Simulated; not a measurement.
Values are calculated unless marked as measured or tabulated.
All-electron atom: neutral lithium in [He] 2s1. Level of theory: non-relativistic Kohn-Sham, r2SCAN, spin-polarised, spherical densities, point nucleus; open shells are filled with parallel spins first; meta-GGA in the generalised Kohn-Sham scheme (a radial shooting solver on a logarithmic mesh with Libxc functionals).

Local quantities along the radius. ELF = 1/(1 + alpha^2) is the electron localisation function; alpha = (tau - tau_W)/tau_unif compares the Pauli kinetic energy density with that of the uniform gas (summed over spins).

r (bohr)	ELF	alpha
0.0283	1.000	5.986e-07
0.0314	1.000	7.531e-07
0.03512	1.000	9.669e-07
0.03897	1.000	1.223e-06
0.04324	1.000	1.551e-06
0.04798	1.000	1.974e-06
0.05324	1.000	2.521e-06
0.05955	1.000	3.296e-06
0.06607	1.000	4.247e-06
0.07332	1.000	5.500e-06
0.08135	1.000	7.161e-06
0.09099	1.000	9.581e-06
0.101	1.000	0.00001264
0.112	1.000	0.00001681
0.1243	1.000	0.00002254
0.1379	1.000	0.00003049
0.1543	1.000	0.00004272
0.1712	1.000	0.00005910
0.19	1.000	0.00008278
0.2108	1.000	0.0001176
0.2358	1.000	0.0001745
0.2616	1.000	0.0002561
0.2903	1.000	0.0003830
0.3221	1.000	0.0005844
0.3574	1.000	0.0009120
0.3997	1.000	0.001514
0.4435	1.000	0.002494
0.4922	1.000	0.004233
0.5461	1.000	0.007427
0.6108	1.000	0.01417
0.6778	0.999	0.02689
0.752	0.997	0.05314
0.8345	0.988	0.1090
0.9259	0.949	0.2318
1.036	0.747	0.5826
1.149	0.329	1.429
1.275	0.091	3.169
1.415	0.032	5.487
1.583	0.025	6.248
1.756	0.053	4.219
1.948	0.242	1.769
2.162	0.768	0.5501
2.399	0.934	0.2667
2.683	0.992	0.08806
2.977	0.999	0.02980
3.304	1.000	0.009914
3.666	1.000	0.003184
4.1	1.000	0.0008890
4.55	1.000	0.0002561
5.048	1.000	0.00006891
5.601	1.000	0.00001713
6.215	1.000	3.891e-06
6.952	1.000	7.030e-07
7.714	1.000	1.274e-07
8.559	1.000	2.026e-08
9.498	1.000	2.782e-09
10.62	1.000	2.700e-10
11.79	1.000	2.433e-11
13.08	1.000	1.463e-12

On this mesh the ELF has minima near r = 1.6 bohr, which separate the shells.

Time and hardware: the calculation behind this needed 0.07 s of wall time on one thread of Arm Neoverse V2. The host was shared with other jobs.
